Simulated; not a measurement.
Reactions of H$_{8}$O$_{2}$Si$_{3}$ (`O[SiH]([SiH3])O[SiH3]`).

Gas-phase electronic energies from the program, PBE0-D4/def2-TZVP geometries. CCSD(T)/CBS is the MP2 limit (def2-TZVPP, def2-QZVPP) plus CCSD(T) − MP2 in def2-TZVPP, frozen cores. This one scheme is used for every species. Functionals use def2-TZVPP. For Br, Ga, Ge, Se outer-core shells are correlated without core-valence functions, which leaves a few kJ/mol of doubt a bond. Scalar relativity is left out up to krypton. One conformer a species, not always the lowest.

```
                                                                                                     reaction  CCSD(T)/CBS(def2) (kJ/mol)
                           `O[SiH]([SiH3])O[SiH3]` + `[OH][GaH][F]` → `[F][GaH][O][SiH3]` + `O[SiH](O)[SiH3]`                          -2
                                 `O[SiH]([SiH3])O[SiH3]` + `[OH][GeH]` → `[SiH3][O][GeH]` + `O[SiH](O)[SiH3]`                          10
      `O[SiH]([SiH3])O[SiH3]` + `[CH3][Ga]([CH3])[SeH]` → `O[SiH]([SiH3])[SeH]` + `[CH3][Ga]([CH3])[O][SiH3]`                          76
                                  `O[SiH]([SiH3])O[SiH3]` + `N=C(O)F` → `O/C(F)=N/[SiH3]` + `O[SiH](O)[SiH3]`                          52
`O[SiH]([SiH3])O[SiH3]` + `[CH3][Ge]([OH])([OH])[GeH3]` → `[OH][Ge]([OH])([SiH3])[GeH3]` + `CO[SiH](O)[SiH3]`                         188
                       `O[SiH]([SiH3])O[SiH3]` + `C[NH][AlH][F]` → `C[N]([SiH3])[AlH][F]` + `O[SiH](O)[SiH3]`                           ?
                          `O[SiH]([SiH3])O[SiH3]` + `CC1C[SiH2]1` → `CC1([SiH3])C[SiH2]1` + `O[SiH](O)[SiH3]`                           ?
                    `O[SiH]([SiH3])O[SiH3]` + `CO[Si](O)(Cl)Br` → `CO[Si](O)([SiH3])Cl` + `O[SiH](Br)O[SiH3]`                         -21
                            `O[SiH]([SiH3])O[SiH3]` + `CB(C)[SiH3]` → `CB([SiH3])[SiH3]` + `C[SiH](O)O[SiH3]`                          -3
                      `O[SiH]([SiH3])O[SiH3]` + `CO[Si]1(Cl)CO1` → `CO[SiH](O)[SiH3]` + `[SiH3]O[Si]1(Cl)CO1`                           ?
```

Task: Fill in the missing values. (Estimate.)

Result: the program gave: `O[SiH]([SiH3])O[SiH3]` + `C[NH][AlH][F]` → `C[N]([SiH3])[AlH][F]` + `O[SiH](O)[SiH3]`: +51.7 kJ/mol; `O[SiH]([SiH3])O[SiH3]` + `CC1C[SiH2]1` → `CC1([SiH3])C[SiH2]1` + `O[SiH](O)[SiH3]`: +90.4 kJ/mol; `O[SiH]([SiH3])O[SiH3]` + `CO[Si]1(Cl)CO1` → `CO[SiH](O)[SiH3]` + `[SiH3]O[Si]1(Cl)CO1`: -2.6 kJ/mol.

Largest T1 diagnostic: 0.016, for `[OH][GeH]`.

Wall-clock times of runs on species here (4 to 15 atoms): PBE0-D4/def2-TZVPP single point (26 runs), 1.1 to 13 s each on 2 to 4 threads, plus one NVIDIA H100 GPU for 7 of the runs; CCSD(T)/def2-QZVPP single point (2 runs), 2 to 33 s each on one NVIDIA H100 GPU, with 2 threads; CCSD(T)/def2-TZVPP single point (26 runs), 3.7 s to 10 min each on 2 to 4 threads, plus one NVIDIA H100 GPU for 10 of the runs; PBE0-D4/def2-TZVP vibrational analysis (16 runs), 14 s to 4.1 min each on 2 to 4 threads, plus one NVIDIA H100 GPU for 5 of the runs. They ran on various AMD EPYC and Arm Neoverse processors (where recorded). Some hosts and some GPUs were shared, so the times are rough. The program was a development build.
